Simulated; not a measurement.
An input meant for W(C6H5CF3)(CO)3 (C₁₀H₅F₃O₃W) (charge 0, singlet; scaled by 0.92).

```yaml
crystal:
  periodic: [false, false, false]
  atoms:
    - {symbol: W, position_ang: [0.459065, 0.019163, -0.792157]}
    - {symbol: C, position_ang: [-0.872972, -0.034969, 0.916482]}
    - {symbol: C, position_ang: [-2.259694, -0.089918, 0.938257]}
    - {symbol: F, position_ang: [-2.684338, -1.115054, 0.376071]}
    - {symbol: F, position_ang: [-2.764866, 0.900200, 0.380190]}
    - {symbol: F, position_ang: [-2.687605, -0.109513, 2.111769]}
    - {symbol: C, position_ang: [-0.248964, 1.126783, 0.910622]}
    - {symbol: C, position_ang: [1.062405, 1.184721, 0.973489]}
    - {symbol: C, position_ang: [1.753949, 0.067513, 0.945101]}
    - {symbol: C, position_ang: [1.150283, -1.102333, 0.969812]}
    - {symbol: C, position_ang: [-0.159345, -1.146430, 0.908830]}
    - {symbol: H, position_ang: [-0.793097, 1.977287, 0.872687]}
    - {symbol: H, position_ang: [1.531536, 2.078702, 0.975009]}
    - {symbol: H, position_ang: [2.763932, 0.106646, 0.933149]}
    - {symbol: H, position_ang: [1.687980, -1.956826, 0.968803]}
    - {symbol: H, position_ang: [-0.635914, -2.036461, 0.868979]}
    - {symbol: C, position_ang: [1.918295, 0.021877, -1.907152]}
    - {symbol: O, position_ang: [2.796642, 0.023528, -2.526581]}
    - {symbol: C, position_ang: [-0.275959, 1.282251, -1.901288]}
    - {symbol: O, position_ang: [-0.727294, 2.044252, -2.508921]}
    - {symbol: C, position_ang: [-0.279896, -1.240654, -1.902781]}
    - {symbol: O, position_ang: [-0.734135, -2.000754, -2.510362]}
basis:
  gaussian: {orbitals: def2-mTZVP, final_grid: {core_spheres: 1, valence_spheres: 1, degree: 3}}
hamiltonian: {xc: {name: wB97M-V}}
scf: {omitted_lower_state_checks: [starts]}
output: {forces: true}
```

```sh
$ dft run in.yaml --threads 2 --pin off --events-out ev --progress --plain --max-ram 22528MiB --backend cuda --devices 0, --max-vram 18GiB
```

Output, abridged:

```
Functional definition: wB97M-V
3307 factors; their error is unknown
791 factors; integrals over basis functions are off by at most 1.1e-5 eV
mean field evaluation 1: about -26551.2408 eV, gradient 8.6e1 eV
mean field evaluation 2: about -26553.3650 eV, gradient 8.2e1 eV
mean field evaluation 4: about -26563.9720 eV, gradient 5.2e0 eV
mean field evaluation 8: about -26491.6773 eV, gradient 3.0e2 eV
mean field evaluation 16: about -26576.4657 eV, gradient 8.2e0 eV
mean field -26581.74159176 eV, -976.8609857458 hartree, gradient 4.3e-5 eV, S^2 0.000000; 0 other end points of the search recorded, 0 dependent functions left out
reference -26581.74188964 eV, -976.8609966925 hartree; 65, 65 occupied and 305, 305 virtual orbitals, 3307 factors
Total energy: -26581.74188964 eV, -976.8609966925 hartree
Atom 0 at     0.459065     0.019163    -0.792157 Å, force     1.220153   -11.135031    20.016464 eV/Å
Atom 1 at    -0.872972    -0.034969     0.916482 Å, force    -2.388817     0.401054    -1.323887 eV/Å
Atom 2 at    -2.259694    -0.089918     0.938257 Å, force    18.751443     1.229960    -2.300682 eV/Å
Atom 3 at    -2.684338    -1.115054     0.376071 Å, force     1.520841     4.270073     2.676783 eV/Å
Atom 4 at    -2.764866     0.900200     0.380190 Å, force     2.221991    -2.802923     2.413543 eV/Å
Atom 5 at    -2.687605    -0.109513     2.111769 Å, force     1.833833     0.948880     0.433034 eV/Å
Atom 6 at    -0.248964     1.126783     0.910622 Å, force    23.815513    -9.737318    -5.692976 eV/Å
Atom 7 at     1.062405     1.184721     0.973489 Å, force   -20.804499    -9.509342    -1.954963 eV/Å
Atom 8 at     1.753949     0.067513     0.945101 Å, force   -21.412174    -0.751528     0.438933 eV/Å
Atom 9 at     1.150283    -1.102333     0.969812 Å, force   -21.728259     7.602495    -2.025751 eV/Å
Atom 10 at    -0.159345    -1.146430     0.908830 Å, force    23.063634    11.667558    -5.525746 eV/Å
Atom 11 at    -0.793097     1.977287     0.872687 Å, force     2.840676    -0.033292     0.162363 eV/Å
Atom 12 at     1.531536     2.078702     0.975009 Å, force    -2.188660     0.387412    -0.308365 eV/Å
Atom 13 at     2.763932     0.106646     0.933149 Å, force    -1.962548    -0.179523    -0.065299 eV/Å
Atom 14 at     1.687980    -1.956826     0.968803 Å, force    -2.279417    -0.623333    -0.252898 eV/Å
Atom 15 at    -0.635914    -2.036461     0.868979 Å, force     2.758051     0.310721     0.223231 eV/Å
Atom 16 at     1.918295     0.021877    -1.907152 Å, force    -6.640283    10.118254    18.145433 eV/Å
Atom 17 at     2.796642     0.023528    -2.526581 Å, force     6.546764    -1.033557   -10.985945 eV/Å
Atom 18 at    -0.275959     1.282251    -1.901288 Å, force   -15.195061    31.045937   -28.257308 eV/Å
Atom 19 at    -0.727294     2.044252    -2.508921 Å, force    14.207517   -25.676656    20.551795 eV/Å
Atom 20 at    -0.279896    -1.240654    -1.902781 Å, force   -19.809646   -31.486549   -26.636323 eV/Å
Atom 21 at    -0.734135    -2.000754    -2.510362 Å, force    15.628949    24.986705    20.268563 eV/Å
Dipole moment:    -0.280048     0.004824    -0.513893 e Å
Checks for a lower state left out: starts
```

(1) Something in this input is off. What?

Results:

(1) The integration grid is far too coarse. The calculation finished and met its thresholds. The result belongs to that input, not to the species as meant.

Timing: the run behind this (22 atoms in its input) took 28 s (wall time) on one NVIDIA H100 GPU, with 2 threads of AMD EPYC 7R13. The host and GPU were shared, and the program was a development build.
